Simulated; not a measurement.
One change: `C[N](C)[AlH2]` becomes `C[N](C)[Cd][SH]`.

PBE0-D4/def2-TZVP geometries, multiplicity 1. Each molecule was computed in one conformer, which needn't be the lowest.

Elements past krypton have def2 core potentials.

```tsv
property	`C[N](C)[AlH2]`
HOMO energy (PBE/def2-TZVPP) / eV	-5.29
size of the dipole moment (ωB97M-V/def2-TZVPP) / D	0.97
LUMO energy (B3LYP/def2-TZVPP) / eV	-0.96
HOMO energy (ωB97M-V/def2-TZVPP) / eV	-8.76
HOMO–LUMO gap (PBE0/def2-TZVPP) / eV	5.72
HOMO–LUMO gap (B3LYP/def2-TZVPP) / eV	5.32
```

(1) What does the change do to each property? (Best estimate.)

Results:

(1) Computed: 
```csv
property,`C[N](C)[Cd][SH]`,shift
HOMO energy (PBE/def2-TZVPP) / eV,-4.61,0.68
size of the dipole moment (ωB97M-V/def2-TZVPP) / D,1.19,0.22
LUMO energy (B3LYP/def2-TZVPP) / eV,-1.25,-0.29
HOMO energy (ωB97M-V/def2-TZVPP) / eV,-8.06,0.70
HOMO–LUMO gap (PBE0/def2-TZVPP) / eV,4.83,-0.89
HOMO–LUMO gap (B3LYP/def2-TZVPP) / eV,4.37,-0.95
```

With PBE0 the HOMO rises by 0.68 eV and the LUMO falls by 0.20 eV, so the gap narrows by about 0.88 eV. PBE moves the HOMO by 0.68 eV and ωB97M-V by 0.70 eV. Dipoles are sizes alone; their direction can turn.

B3LYP here is the variant with VWN-RPA as its local correlation; programs differ in this.

Positive LUMOs are unbound, so they and the gaps depend on the basis.

Wall times of runs on species here (12 atoms): PBE0-D4/def2-TZVPP single point (2 runs), 3.3 to 6 s each on 2 threads, plus one NVIDIA H100 GPU for one of the runs; PBE0-D4/def2-TZVP vibrational analysis, 5.2 min on 2 threads. The processor was AMD EPYC 7R13 (where recorded). Some hosts and some GPUs were shared with other jobs. The program was a development build.
